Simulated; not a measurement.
Geometry (Å), basis def2-TZVPD:
```xyz
13

C      2.58349    -0.74364     0.46333
Se     1.60748     0.27297    -0.91426
C     -0.15745    -0.21361    -0.40396
C     -0.95597    -1.14153    -1.00398
C     -2.25435    -1.29331    -0.43435
C     -2.51531    -0.48925     0.63063
Se    -1.06325     0.61537     1.02752
H      2.29567    -0.39248     1.45026
H      3.64174    -0.55280     0.29436
H      2.37062    -1.80313     0.35300
H     -0.61412    -1.72007    -1.85132
H     -2.97741    -2.00052    -0.81842
H     -3.42257    -0.44674     1.21123
```

Output of a run of the program:

```
Functional definition: B3LYP
integrals: 0.57 GiB planned
2064 factors; their error is unknown
0.55 GiB of the device are held for the grids
3.62 GiB of device memory are held for the factors and their scratch space
mean field: 3.77 GiB planned
mean field evaluation 1: about -135953.0126 eV, gradient 7.5e1 eV
mean field evaluation 2: about -135614.2732 eV, gradient 2.1e2 eV
mean field evaluation 4: about -135960.5319 eV, gradient 5.4e1 eV
mean field evaluation 8: about -135981.3504 eV, gradient 2.1e0 eV
mean field evaluation 16: about -135981.4701 eV, gradient 8.8e-2 eV
mean field evaluation 32: about -135981.8957 eV, gradient 7.9e-5 eV
mean field evaluation 64: about -135981.2790 eV, gradient 5.8e-1 eV
mean field -135981.89565074 eV, -4997.2424933253 hartree, gradient 1.7e-5 eV, S^2 2.009915; 6 other end points of the search recorded, 0 dependent functions left out
reference -135981.89600364 eV, -4997.2425062943 hartree; 53, 51 occupied and 300, 302 virtual orbitals, 2064 factors
Total energy: -135981.89600364 eV, -4997.2425062943 hartree
```

Problem. Write an input that produces this run.

Solution. One answer among several that fit: 
Input:
```yaml
crystal:
  periodic: [false, false, false]
  atoms:
    - {symbol: C, position_ang: [2.58349161, -0.74363657, 0.46333470]}
    - {symbol: Se, position_ang: [1.60747562, 0.27297430, -0.91425861]}
    - {symbol: C, position_ang: [-0.15744583, -0.21361312, -0.40396455]}
    - {symbol: C, position_ang: [-0.95597250, -1.14152921, -1.00397649]}
    - {symbol: C, position_ang: [-2.25435489, -1.29330836, -0.43434704]}
    - {symbol: C, position_ang: [-2.51531122, -0.48925392, 0.63063072]}
    - {symbol: Se, position_ang: [-1.06325147, 0.61537245, 1.02751835]}
    - {symbol: H, position_ang: [2.29567063, -0.39247558, 1.45025779]}
    - {symbol: H, position_ang: [3.64174257, -0.55280040, 0.29436406]}
    - {symbol: H, position_ang: [2.37061754, -1.80313016, 0.35300066]}
    - {symbol: H, position_ang: [-0.61411725, -1.72007435, -1.85132488]}
    - {symbol: H, position_ang: [-2.97740829, -2.00052120, -0.81841761]}
    - {symbol: H, position_ang: [-3.42256949, -0.44674122, 1.21122507]}
basis:
  gaussian:
    orbitals: def2-TZVPD
hamiltonian:
  xc: {name: B3LYP}
magnetization: {spin_polarized: true, initial_magnetization: 2}
```

This state (charge 0, triplet) is run at the relaxed geometry of the species with charge 0 and multiplicity 1, and is a spin state other than that species' own.
